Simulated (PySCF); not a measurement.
C$_{3}$H$_{3}$, charge -1, singlet, geometry from GFN2-xTB; DF-MP2/cc-pVDZ (PySCF).

Starting point, a job that works:

Input for PySCF:
```python
from pyscf import gto, scf, mp

mol = gto.M(
    atom='''
C     0.015184   -0.052156    0.806927
C     0.003588   -0.766783   -0.607575
C    -0.019757    0.561525   -0.527661
H     0.935761   -0.000041    1.428440
H    -0.884247   -0.033956    1.460495
H    -0.045601    1.578483   -0.919078
''',
    basis='cc-pvdz',
    charge=-1,
    spin=0,
    verbose=4,
)

mf = scf.RHF(mol)
mf = mf.density_fit(auxbasis='def2-universal-jkfit')
mf.kernel()

pt = mp.MP2(mf, frozen=3)
pt.kernel()
print('E(MP2) = %.10f' % pt.e_tot)
```

It converges to -115.58897 Eh.

Edit:
```diff
-pt = mp.MP2(mf, frozen=3)
+pt = mp.MP2(mf)
 pt.kernel()
```

Problem. What does the program do after this edit?

Solution. frozen was left out, so core electrons are correlated in a valence basis. The run ends without an error, but with the wrong result: -115.59605 Eh against -115.58897 Eh for the correct input (-4.44 kcal/mol). Signs: MP2 correlation energy -0.4111 Eh in place of -0.4040 Eh.

Edit:
```diff
-pt = mp.MP2(mf, frozen=3)
-pt.kernel()
+pt = mp.MP2(mf)
+pt.kernel(3)
 print('E(MP2) = %.10f' % pt.e_tot)
```

Problem. Predict the outcome of the edited job.

Solution. The core count was passed to kernel() in place of the constructor. The run ends without an error, but with the wrong result: -115.59605 Eh against -115.58897 Eh for the correct input (-4.44 kcal/mol). Signs: MP2 correlation energy -0.4111 Eh in place of -0.4040 Eh.

Edit:
```diff
 pt.kernel()
-print('E(MP2) = %.10f' % pt.e_tot)
+print('E(MP2) = %.10f' % pt.e_corr)
```

Problem. What happens when this is run?

Solution. pt.e_corr was printed as the total energy. The run ends without an error and prints the correlation energy, -0.40402 Eh, under the name of the total, which is -115.58897 Eh.

Edit:
```diff
-pt = mp.MP2(mf, frozen=3)
+pt = mf.MP2(frozen=3)
 pt.kernel()
```

Problem. What happens when this is run?

Solution. frozen was passed through mf.MP2(...) on a density-fitted mean field. The run ends without an error, but with the wrong result: -115.59605 Eh against -115.58897 Eh for the correct input (-4.44 kcal/mol). Signs: MP2 correlation energy -0.4111 Eh in place of -0.4040 Eh.
